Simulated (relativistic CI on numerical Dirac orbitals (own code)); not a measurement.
Radial Dirac CI calculation of Tl⁴⁺.

Command:

```sh
python run_levels.py task.json out
```

Input:

```
atom Tl  Z=81  charge=4  electrons=77
nucleus A=205  rms_radius_fm=5.4759
hamiltonian dirac-coulomb  breit=on  qed=on  c_scale=10
orbitals kli  potential=per-configuration
slater_scale 1
correlation none
mixing on
grid step=0.0125 r_max=51.9
scf mixing=0.4 start=green max_iterations=30 tolerance=2e-08 node_fill=0.05
configurations
  [Xe] 4f14 5d9
  [Xe] 4f14 5d8 6s
end
```

Output:

```
SCF 1: [Xe] 4f14 5d9
 iter      energy (Ha)   residual   last orbital (Ha)
    1    -18916.319689   3.74e+00     -5.96600
    2    -18964.296234   1.17e+00     -3.48227
    3    -18968.244149   1.96e-01     -2.56944
    4    -18968.444380   1.26e-01     -2.61176
    5    -18968.464851   2.42e-02     -2.50104
    6    -18968.469185   1.63e-03     -2.52050
    7    -18968.470005   5.38e-03     -2.52104
    8    -18968.469461   2.77e-04     -2.51779
    9    -18968.469488   7.75e-05     -2.51783
   10    -18968.469498   3.07e-06     -2.51785
   11    -18968.469498   2.17e-08     -2.51785
   12    -18968.469498   5.02e-09     -2.51785
SCF 2: [Xe] 4f14 5d8 6s
 iter      energy (Ha)   residual   last orbital (Ha)
    1    -18917.912185   3.70e+00     -2.98393
    2    -18963.661308   1.17e+00     -2.12031
    3    -18967.490111   1.89e-01     -1.77869
    4    -18967.679431   1.22e-01     -1.76900
    5    -18967.696918   1.99e-02     -1.71961
    6    -18967.700919   1.88e-03     -1.72275
    7    -18967.701425   4.58e-03     -1.72213
    8    -18967.700980   9.27e-05     -1.72100
    9    -18967.700981   2.25e-05     -1.72091
   10    -18967.700987   1.10e-05     -1.72090
   11    -18967.700986   4.32e-08     -1.72090
   12    -18967.700986   2.69e-08     -1.72090
   13    -18967.700986   5.67e-10     -1.72090
orbital energies (Ha): 4d5/2 -16.0146  4f5/2 -6.8066  4f7/2 -6.8048  5s -5.7136  5p1/2 -4.4926  5p3/2 -4.4870  5d3/2 -2.5187  5d5/2 -2.5179
configuration averages (Ha): Dirac-Coulomb, Breit, QED
  5d9                         -18968.469498    0.213606    7.042719
  5d8 6s                      -18967.700986    0.213617    7.043501
levels: no., configuration, term, J, E (cm-1), weight
   1 5d9                    2D   5/2              0.0  1.00
   2 5d9                    2D   3/2            193.5  1.00
   3 5d8 6s                 4F   9/2         155363.3  1.00
   4 5d8 6s                 4F   7/2         155484.6  1.00
   5 5d8 6s                 4F   5/2         155579.0  1.00
   6 5d8 6s                 4F   3/2         155646.4  1.00
   7 5d8 6s                 2F   7/2         165124.1  1.00
   8 5d8 6s                 2F   5/2         165310.5  1.00
   9 5d8 6s                 4P   5/2         171343.6  0.99
  10 5d8 6s                 4P   3/2         171419.0  1.00
  11 5d8 6s                 4P   1/2         171460.8  1.00
  12 5d8 6s                 2D   3/2         172962.5  1.00
  13 5d8 6s                 2D   5/2         172970.2  0.99
  14 5d8 6s                 2G   9/2         180301.5  1.00
lowest total energy -18961.213898 Ha
end: converged
```

Against the reference input this run has: iteration limit 30, speed of light × 10. The reference run ends at -20231.145493 Ha with Breit and QED terms. With a changed speed of light or nuclear radius the levels are not those of the real ion, and the QED model is not rescaled.

With so few configurations and no correlation, terms lie too far apart (by 10 to 50 % or more near neutrality), their order can be wrong, and levels of other configurations are missing.
